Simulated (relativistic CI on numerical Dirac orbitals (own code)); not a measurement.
# Fl LI: computed level list

Computed by Dirac-Coulomb-Breit CI, separate exchange-only KLI orbitals for each configuration, a model potential for QED, unscaled Slater integrals (own radial code, finite nucleus).

Configuration list (outside the closed core [Kr] 4d10): 4f¹⁴5s²5p², 4f¹⁴5s²5p5d, 4f¹⁴5s5p³, 4f¹⁴5s²5d², 4f¹⁴5p⁴, 4f¹⁴5s²5p5f, 4f¹⁴5s5p²5d, 4f¹⁴5s²5p5g, 4f¹⁴5s²5f², 4f¹⁴5s5p²5f, 4f¹⁴5p²5d², 4f¹²5s²5p⁴, 4f¹⁴5s²5d5f, 4f¹⁴5s5p²5g, 4f¹⁴5s²5p6s, 4f¹⁴5s²5g², 4f¹³5s²5p³, 4f¹⁴5s5p5d², 4f¹⁴5p³5d, 4f¹⁴5s²5d6s, 4f¹³5s5p⁴, 4f¹⁴5p²5f², 4f¹⁴5s²5d5g, 4f¹⁴5s²5p6p, 4f¹⁴5s5p5d5f, 4f¹⁴5p³5f, 4f¹⁴5s²5f6s, 4f¹⁴5p²5g², 4f¹⁴5s5p5d6s, 4f¹³5s²5p5d², 4f¹⁴5p³6s, 4f¹⁴5s²5f5g, 4f¹³5s5p³5d, 4f¹⁴5s²5p6d, 4f¹⁴5s5p²6s, 4f¹³5s²5p²5d. Levels of other configurations are missing.

```tsv
No.	Configuration	Term	J	E (10³ cm⁻¹)	%	Lifetime (s)	jj configuration (%)
41	4f¹⁴5p⁴	³P	2	6896.7	62	1.64e-13	5p3/2^2 (92)
42	4f¹⁴5s²5p5d	¹P°	1	6897.3	62	6.76e-13	5p3/2 5d5/2 (98)
43	4f¹⁴5p⁴	¹S	0	6959.0	60	1.78e-13	5p3/2^2 (92)
44	4f¹⁴5s5p²5f	³F°	2	7024.6	45	4.98e-13	5s 5p1/2^2 5f5/2 (99)
45	4f¹⁴5s5p²5f	³F°	3	7031.9	30	5.98e-13	5s 5p1/2^2 5f5/2 (97)
46	4f¹⁴5s5p²5f	³F°	4	7149.1	39	9.15e-13	5s 5p1/2^2 5f7/2 (99)
47	4f¹⁴5s5p²5d	⁵D	0	7172.4	81	2.53e-12	5s 5p1/2 5p3/2 5d3/2 (97)
48	4f¹⁴5s5p²5d	⁵D	1	7177.1	50	4.21e-12	5s 5p1/2 5p3/2 5d3/2 (99)
49	4f¹⁴5s5p²5d	⁵F	2	7178.4	44	8.52e-13	5s 5p1/2 5p3/2 5d3/2 (97)
50	4f¹⁴5s²5p6s	³P°	0	7181.2	100	9.15e-14	5p1/2 6s (100)
51	4f¹⁴5s5p²5f	³F°	3	7183.7	25	8.30e-13	5s 5p1/2^2 5f7/2 (97)
52	4f¹⁴5s²5p6s	³P°	1	7189.2	67	7.74e-14	5p1/2 6s (100)
53	4f¹⁴5s5p²5d	⁵F	3	7203.2	42	2.41e-12	5s 5p1/2 5p3/2 5d3/2 (98)
54	4f¹⁴5s5p²5d	³G	4	7268.4	33	1.00e-11	5s 5p1/2 5p3/2 5d3/2 (97)
55	4f¹⁴5s5p²5d	³F	2	7319.9	62	1.76e-13	5s 5p1/2 5p3/2 5d3/2 (96)
56	4f¹⁴5s5p²5d	³D	3	7332.5	28	1.20e-13	5s 5p1/2 5p3/2 5d3/2 (97)
57	4f¹⁴5s5p²5d	³P	1	7340.7	20	1.24e-13	5s 5p1/2 5p3/2 5d3/2 (98)
58	4f¹⁴5s5p²5d	³D	2	7348.2	31	1.04e-13	5s 5p1/2 5p3/2 5d3/2 (96)
59	4f¹⁴5s5p²5d	³D	1	7360.6	39	1.32e-13	5s 5p1/2 5p3/2 5d3/2 (98)
60	4f¹⁴5s5p²5d	³G	3	7362.7	33	1.29e-13	5s 5p1/2 5p3/2 5d3/2 (98)
61	4f¹⁴5s5p²5d	³D	1	7444.3	40	6.62e-14	5s 5p1/2 5p3/2 5d3/2 (97)
62	4f¹⁴5s5p²5d	³F	2	7465.7	32	6.15e-14	5s 5p1/2 5p3/2 5d3/2 (94)
63	4f¹⁴5s5p²5d	³P	0	7469.6	75	7.25e-14	5s 5p1/2 5p3/2 5d3/2 (92)
64	4f¹⁴5s5p²5d	⁵D	4	7564.4	46	1.75e-11	5s 5p1/2 5p3/2 5d5/2 (100)
65	4f¹⁴5s5p²5d	³G	5	7645.0	63	2.94e-11	5s 5p1/2 5p3/2 5d5/2 (99)
66	4f¹⁴5s5p²5d	³P	2	7646.7	34	6.02e-13	5s 5p1/2 5p3/2 5d5/2 (98)
67	4f¹⁴5s²5p6p	³D	1	7667.9	73	1.53e-13	5p1/2 6p1/2 (99)
68	4f¹⁴5s5p²5d	³F	3	7692.3	43	6.33e-13	5s 5p1/2 5p3/2 5d5/2 (97)
69	4f¹⁴5s²5p6p	³P	0	7721.5	66	2.69e-13	5p1/2 6p1/2 (98)
70	4f¹⁴5s5p²5d	³D	3	7725.2	59	4.26e-13	5s 5p1/2 5p3/2 5d5/2 (98)
```

Energies count from the lowest computed level; ° marks odd parity; lifetimes are radiative, by E1, M1, E2, M2 decay to levels of this space only. Filled j subshells are mostly left out of the jj labels.

The mean weight of the leading LS term, summed over parents, in these 30 levels is 49 %, and that of the leading jj configuration (from the same eigenvectors) 97 %, so jj coupling describes them better and the LS labels are nominal.

At this charge energies of transitions that change n are usually good to better than 1 %, and those within a shell (Δn = 0) to a few per cent.

LS names give the leading component of a level, which can be under half, so a name can repeat, a term be missing and a line seem to break the LS rules.

Time and hardware: the calculation behind this took 4.2 s of wall time on one thread (processor not recorded).
